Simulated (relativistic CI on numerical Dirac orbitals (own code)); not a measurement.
**Bk³⁷⁺: sensitivity of the levels to the model**

Base calculation: Dirac-Coulomb-Breit CI, separate exchange-only KLI orbitals for each configuration, model QED, unscaled Slater integrals.

CI space (outside the closed core [Ar] 3d10 4s2): 4p6.4d10.4f14, 4p6.4d10.4f13.5s, 4p6.4d10.4f12.5s2, 4p6.4d10.4f13.5p, 4p6.4d10.4f12.5s.5p, 4p6.4d10.4f13.5d, 4p6.4d10.4f12.5p2, 4p6.4d10.4f12.5s.5d, 4p6.4d9.4f14.5s, 4p6.4d9.4f13.5s2, 4p6.4d10.4f12.5p.5d, 4p6.4d10.4f13.5f, 4p6.4d9.4f13.5s.5p, 4p6.4d9.4f14.5p, 4p6.4d10.4f13.6s, 4p6.4d10.4f12.5d2, 4p6.4d10.4f13.5g, 4p6.4d9.4f13.5p2, 4p6.4d10.4f13.6p, 4p6.4d9.4f13.5s.5d, 4p6.4d8.4f14.5s2, 4p5.4d10.4f13.5s2, 4p6.4d9.4f14.5d, 4p6.4d10.4f13.6d, 4p6.4d9.4f13.5p.5d, 4p6.4d10.4f13.6f, 4p5.4d10.4f14.5s, 4p6.4d8.4f14.5s.5p, 4p5.4d10.4f13.5s.5p, 4p6.4d10.4f13.7s, 4p6.4d9.4f14.5f, 4p6.4d10.4f13.7p, 4p6.4d9.4f13.5d2, 4p6.4d8.4f14.5p2, 4p6.4d8.4f14.5s.5d, 4p5.4d10.4f13.5p2. Levels of other configurations are missing.

Variants: (1) QED terms removed. Shifts of the energy above 4p6.4d10.4f14 1S_0, in eV, for the lowest level and the first level of each name with at least 55 % of one term (blank where a level changes its place among those of its configuration and J or its character, or is not in the variant):

```tsv
Level	Base	Δ(1)
4p6.4d10.4f14 1S_0	0.000	0.000
4p6.4d10.4f13.5s 3F°_4	220.516	-1.291
4p6.4d10.4f13.5s 3F°_2	236.512	-1.347
4p6.4d10.4f13.5p 3D_3	300.133	-0.282
4p6.4d10.4f13.5p 3G_3	316.276	-0.337
4p6.4d10.4f13.5p 3G_5	407.363	-0.303
4p6.4d10.4f13.5p 3F_4	410.946	-0.303
4p6.4d10.4f13.5p 3D_1	421.667	-0.362
4p6.4d10.4f12.5s2 3H_6	450.648	-2.647
4p6.4d10.4f12.5s2 3F_4	452.303	-2.645
4p6.4d10.4f12.5s2 3H_5	465.991	-2.701
4p6.4d10.4f12.5s2 3P_0	468.276	-2.650
4p6.4d10.4f12.5s2 3F_3	468.552	-2.701
4p6.4d10.4f12.5s2 3P_2	474.055	-2.701
```

At this charge energies of transitions that change n are usually good to better than 1 %, and those within a shell (Δn = 0) to a few per cent.

Ionisation energy from the two ground configurations alone: base 1664.13 eV. The NIST ASD value (theoretical) is 1550 eV. The gap of more than 2 % comes from missing correlation, or from a tabulated value that is itself an estimate.

LS names give the leading component of a level, which can be under half, so a name can repeat, a term be missing and a line seem to break the LS rules.

Run times: of two timed runs behind this, the shorter took 4.3 s of wall time and the longer 6.3 s, on one thread (processor not recorded).
